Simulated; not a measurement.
The gradient vanishes at this geometry of F2Sr (charge +1), reached from a start meant as [SrF2]+, here in pieces FSr + F.

```xyz
3

Sr     0.2578    -1.5343     1.3482
F     -0.2620     1.5595    -1.3704
F      0.0042    -0.0252     0.0221
```
Charge +1, spin multiplicity 2.

Problem. A frequency calculation with PBE-D3(BJ)/def2-TZVP with def2 ECPs, unrestricted follows. What does it show?

Solution. Saddle of order 2, 54i, 54i cm⁻¹. Modes (cm⁻¹): 54i, 54i, 173, 567. The lowest imaginary mode moves mainly F3, F2. Stepping along it and relaxing lowers the energy by 28.2 kcal/mol: it rearranges (formed Sr1–F2), and the point group is then C2v (minimum). The finite-difference Hessian keeps the D3 coordination weights fixed. At the final point <S²> = 0.75. Spin–orbit coupling is left out, which matters for heavy atoms. At the first point: Which piece holds the charge and spin is not read from the run.
